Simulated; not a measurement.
BFO, charge +2, triplet, at a GFN2-xTB geometry of the parent state (a state made from the parent by changing its charge; the spin is typed, not shown lowest); MP2/cc-pVDZ.

Here is a job for the program.
Input:
```yaml
crystal:
  periodic: [false, false, false]
  atoms:
    - {symbol: F, position_ang: [-0.00000000, -0.00000000, -1.18647100]}
    - {symbol: B, position_ang: [0.00000000, 0.00000000, 0.07261760]}
    - {symbol: O, position_ang: [0.00000000, 0.00000000, 1.28939388]}
basis:
  gaussian:
    orbitals: cc-pVDZ
total_charge: 2
magnetization: {spin_polarized: true, initial_magnetization: 2}
correlation: {method: mp2}
```

It wrote (shortened):

```
Functional definition: HF
387 factors; integrals over basis functions are off by at most 7.7e-4 eV
mean field evaluation 1: about -5373.9790 eV, gradient 5.1e1 eV
mean field evaluation 2: about -5374.1412 eV, gradient 5.0e1 eV
mean field evaluation 4: about -5382.5812 eV, gradient 3.7e0 eV
mean field evaluation 8: about -5382.7104 eV, gradient 2.8e-1 eV
mean field evaluation 16: about -5382.7126 eV, gradient 1.6e-5 eV
mean field evaluation 32: about -5380.7624 eV, gradient 8.8e-1 eV
mean field evaluation 64: about -5381.0171 eV, gradient 4.5e0 eV
mean field -5382.71261310 eV, -197.8110399977 hartree, gradient 2.5e-6 eV, S^2 2.012772; 5 other end points of the search recorded, 0 dependent functions left out
3 core orbitals not correlated
reference -5382.71261310 eV, -197.8110399977 hartree; 8, 6 occupied and 31, 33 virtual orbitals, 387 factors
second order -9.51339844 eV of doubles, -0.00000000 eV of singles
Total energy: -5392.22601154 eV, -198.1606509419 hartree
```
